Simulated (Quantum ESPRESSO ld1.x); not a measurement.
Ac2+, 87 electrons, occupied as [Rn] 7s1. Calculated with ld1.x of Quantum ESPRESSO 7.5: scalar-relativistic Kohn-Sham, BLYP, spin-unpolarised, spherical densities, point nucleus.

Normalised radial functions P(r) = r R(r), r in bohr:

```
   r/bohr * 4f, o 5s, + 5d (the largest magnitude, 1.69, reaches the edge; | marks zero, & curves that meet)
 0.001449                             &  o
 0.001996                             &  o
 0.002727                             &   o
 0.003725                             &   o
  0.00513                             &   o
 0.007008                             &   o
 0.009652                             &  o
  0.01319                             & o
  0.01801                            o*+
  0.02481                         o   *+
  0.03389                       o     * +
  0.04667                       o     |*  +
  0.06376                            o| *   +
  0.08711                             |    *o+
     0.12                             |     +  o*
   0.1639                             + o              *
   0.2257                   o +       |                       *
   0.3083                 o +         |                          *
   0.4212                          +  |   o                  *
   0.5801                             |          +   *     o
   0.7924                             |     *            + o
    1.091                             | *       o     +
    1.491                             * o      +
    2.037                             &  +
    2.805                             &
    3.832                             &
    5.277                             &
    7.209                             &
    9.849                             &
```

4f: eigenvalue -314.66 eV, 0 radial nodes, <r> = 0.379 bohr, 90 % of the charge inside 0.590 bohr. 5s: eigenvalue -276.72 eV, 4 radial nodes at r = 0.0163, 0.0668, 0.173, 0.394 bohr, <r> = 0.714 bohr, 90 % of the charge inside 1.01 bohr. 5d: eigenvalue -93.973 eV, 2 radial nodes at r = 0.163, 0.452 bohr, <r> = 0.961 bohr, 90 % of the charge inside 1.40 bohr.

The run behind this needed 0.75 s of wall time on one thread of Intel Xeon at 2.6 GHz. The host was shared with other jobs, which can slow a run.
